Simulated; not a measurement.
Consider the formal exchange of groups at the Se–C bond: `[SeH]C1BO1` + `C1CO1` → `[SeH]C1CO1` + `B1CO1`.

Calculated with an electronic-structure code (gas phase, PBE0-D4/def2-TZVP geometries, no zero-point term in ΔE). CCSD(T)/CBS is the MP2 limit (def2-TZVPP, def2-QZVPP) plus CCSD(T) − MP2 in def2-TZVPP, frozen cores. DFT in def2-TZVPP. B3LYP here is the variant with VWN-RPA as its local correlation; programs differ in this. HSE06 is defined as in plane-wave codes. For Se outer-core shells are correlated without core-valence functions, which leaves a few kJ/mol of doubt a bond. Scalar relativity is left out up to krypton. Each species was taken in one conformer, which may not be the lowest.

Q: Is it downhill or uphill in electronic energy at CCSD(T)/CBS, and by how much? (Best estimate.)

A: Computed: Uphill: ΔE = +7.7 kJ/mol.

Q: What do these levels give: revPBE-D4, PBE, revPBE, B3LYP, HSE06, HF/def2-TZVPP? (Estimate.)

A: the program gave: revPBE-D4 8.6, PBE 9.1, revPBE 9.4, B3LYP 7.8, HSE06 8.1, HF/def2-TZVPP 4.5 kJ/mol.

Largest T1 diagnostic among the species: 0.016.

Leaving LDA and LC-ωPBE aside and taking each functional with its dispersion term where it has one, the values, not all of them listed here, spread over 2.8 kJ/mol, from ωB97X-V to PBE-D4.

Wall times of runs on species here (6 to 8 atoms): revPBE-D4/def2-TZVPP single point (4 runs), 0.8 to 2.5 s each; PBE0-D4/def2-TZVP vibrational analysis (4 runs), 15 s to 1.8 min each. They ran on 2 threads of AMD EPYC 9R45 or Arm Neoverse V1 (where recorded). Some hosts were shared, so the times are rough. The program was a development build.
